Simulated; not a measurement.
Ideal-gas functions of `ClC1C[SiH2]1` at 400 K and 1 bar, from a frequency run at PBE0-D4/def2-TZVP.

Molar mass 92.6 g/mol, point group C1 (symmetry number 1), electronic degeneracy 1, moments of inertia 47.095, 189.584, 213.457 u Å². Harmonic wavenumbers (cm⁻¹, unscaled): 163, 314, 443, 506, 629, 650, 673, 750, 815, 903, 945, 998, 1045, 1102, 1256, 1410, 2262, 2293, 3135, 3173, 3218.

Use S(trans) = R[1.5 ln M + 2.5 ln T − 1.1517]; rotational temperatures θ = 24.2544 K / I; S(rot) = R[ln(√π/σ · √(T³/θAθBθC)) + 1.5]; for each mode x = 1.438777 ν̃/T, S = R[x/(eˣ − 1) − ln(1 − e⁻ˣ)] and H = RT x/(eˣ − 1); 1 cm⁻¹ = 0.0119627 kJ/mol; R = 8.31446 J/(mol·K).

Q: By hand: the entropy, in J/(mol·K).

A: Translation 171.4. Rotation: θ = 0.515, 0.1279, 0.1136 K, giving 112.3. Vibration, mode by mode: 12.87, 7.73, 5.27, 4.40, 3.10, 2.92, 2.74, 2.20, 1.83, 1.42, 1.26, 1.08, 0.94, 0.80, 0.51, 0.32, 0.02, 0.02, 0.00, 0.00, 0.00, in all 49.4. Electronic 0.0. Sum 333.1 J/(mol·K).

Q: By hand: H − E and G − E in kJ/mol, counted from the electronic energy.

A: Zero-point energy ½ × 26683 × 0.0119627 = 159.6; thermal vibration 12.5; translation, rotation and pV give 4 RT = 13.3. H − E = 185.4 kJ/mol, and G − E = 185.4 − 400 × 333.1/1000 = 52.2 kJ/mol.

Vibration gives 15 % of the entropy. The sum counts one conformer and one mirror image; others add a mixing term.

Wall-clock times of runs on this molecule (9 atoms): PBE0-D4/def2-TZVP relaxation, 15 s; PBE0-D4/def2-TZVP vibrational analysis, 86 s. They ran on 2 threads of Intel Xeon 6975P-C. The hosts were shared with other jobs. The program was a development build.
